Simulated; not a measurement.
Q: These are the eigenvalues of the occupied orbitals of an atom or ion with whole-number occupations (eV). Calculated with a radial shooting solver on a logarithmic mesh with Libxc functionals: Dirac Kohn-Sham, BLYP, spin-unpolarised, spherical densities, finite nucleus; Fermi nuclear charge, rms radius of each element as measured or else 0.836 A^(1/3) + 0.57 fm.

1s1/2: -157909.2
2s1/2: -31604.82
2p1/2: -30696.41
2p3/2: -23503.56
3s1/2: -8850.073
3p1/2: -8419.417
3p3/2: -6708.049
3d3/2: -6032.836
3d5/2: -5714.877
4s1/2: -2956.146
4p1/2: -2751.936
4p3/2: -2274.426
4d3/2: -1953.909
4d5/2: -1870.746
4f5/2: -1450.545
4f7/2: -1426.597
5s1/2: -1237.824
5p1/2: -1148.334
5p3/2: -1005.240
5d3/2: -869.1423
5d5/2: -845.2364

Which element is it, and in what charge state? The configuration may be excited.

A: Z = 104, rutherfordium, charge +28: Rf28+ in [Xe] 4f14 5d(3/2: 3, 5/2: 5). The list shows which subshells hold electrons but not how many an open one holds; the 1s level, -5803.1 hartree, gives Z - s = 107.7 by -(Z - s)^2/2, which with screening and relativity narrows Z to a few neighbours, and the depths of the outer levels then fix element, charge and occupations together.

Run time: the run behind this took 0.19 s of wall time on one thread (processor not recorded).
